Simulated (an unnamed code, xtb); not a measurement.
# ClH2NSn: where a starting geometry ends

The starting geometry of this gas-phase singlet has its atoms placed at random.

```xyz
5

Cl    0.6748   -0.3247   -0.9853
N     0.9237    1.7808    0.0265
Sn   -0.8179    1.4863    0.9419
H     1.8620   -0.4529   -0.1348
H     1.1255   -1.6484   -0.4490
```

Question: Guess where an optimisation with r2SCAN-D4/def2-SVP ends from this start.

Answer: It loosens into HNSn + ClH, which stay close as a complex. Distances that change by over a tenth: Cl1–H5 (1.50 → 1.29 Å). Contacts that open: Cl1–H4 (1.47 → 3.17 Å). Contacts that close: N2–H4 (2.43 → 1.01 Å).

The energy falls by 6.95 eV over 36 steps:

| step | E − E(last) (eV) |
| --- | --- |
| 1 | 6.954 |
| 5 | 4.458 |
| 9 | 0.521 |
| 13 | 0.012 |
| 17 | 0.007 |
| 20 | 0.005 |
| 24 | 0.003 |
| 28 | 0.001 |
| 32 | 0.000 |
| 36 | 0.000 |

Final geometry (Å):

```yaml
atoms:
  - { symbol: Cl, position_ang: [0.8683, -1.3876, -0.8671] }
  - { symbol: N, position_ang: [0.9024, 1.5584, 0.5216] }
  - { symbol: Sn, position_ang: [-0.9077, 1.8384, 0.8363] }
  - { symbol: H, position_ang: [1.8815, 1.3704, 0.3344] }
  - { symbol: H, position_ang: [1.0235, -2.5386, -1.4258] }
```

From the same start GFN2-xTB ends elsewhere, in pieces: ClHNSn + H.

From so rough a start the end depends on the optimiser's path, so another program may land elsewhere. No frequencies were run, so the end isn't proven a minimum. Atoms past krypton carry core potentials, without spin–orbit terms. Run with the unnamed code, 3 min on 1 thread of AMD EPYC (Zen 3), on a shared host.
